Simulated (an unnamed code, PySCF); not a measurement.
Process, species as SMILES: Cl[Si](Cl)(Cl)N[Si](Cl)(Cl)Cl + 8 [H][H] (H2) -> 6 Cl (HCl) + N (NH3) + 2 [SiH4] (SiH4)
Structures are relaxed separately at B3LYP-D3(BJ)/def2-TZVP in the unnamed code, one conformer each, not searched for the lowest. Frequencies are from the unnamed code or PySCF.

Property: energy of full hydrogenation (enthalpy at 298 K, with B3LYP-D3(BJ) rigid-rotor harmonic-oscillator terms), in kcal/mol. Cores are frozen in the correlated levels unless marked. Spin-orbit coupling is left out. No relativistic terms. CBS marks a two-point X^-3 extrapolation of the correlation energy; Hartree-Fock from the larger set. The bracket is a focal-point correction in the basis named.

```
level                                                                             program  energy of full hydrogenation (kcal/mol)
-------------------------------------------------------------------------  --------------  ---------------------------------------
HF/aug-cc-pV(D+d)Z                                                                unnamed                                     85.1
HF/cc-pV(D+d)Z                                                                    unnamed                                     87.5
B3LYP/def2-TZVPD                                                                  unnamed                                    122.2
BHLYP/def2-TZVPD                                                                  unnamed                                    123.2
r2SCANh-D4/def2-TZVPD                                                     unnamed + dftd4                                    151.3
r2SCANh/def2-TZVPD                                                                unnamed                                    147.6
RI-MP2/aug-cc-pV(Q+d)Z                                                            unnamed                                    160.6
CCSD/cc-pV(T+d)Z                                                                  unnamed                                    128.3
RI-MP2/CBS(cc-pV(T+d)Z,cc-pV(Q+d)Z)+[CCSD(T)-MP2]/cc-pV(T+d)Z                     unnamed                                    144.9
RI-MP2/CBS(aug-cc-pV(T+d)Z,aug-cc-pV(Q+d)Z)+[CCSD(T)-MP2]/aug-cc-pV(T+d)Z         unnamed                                    145.5
```
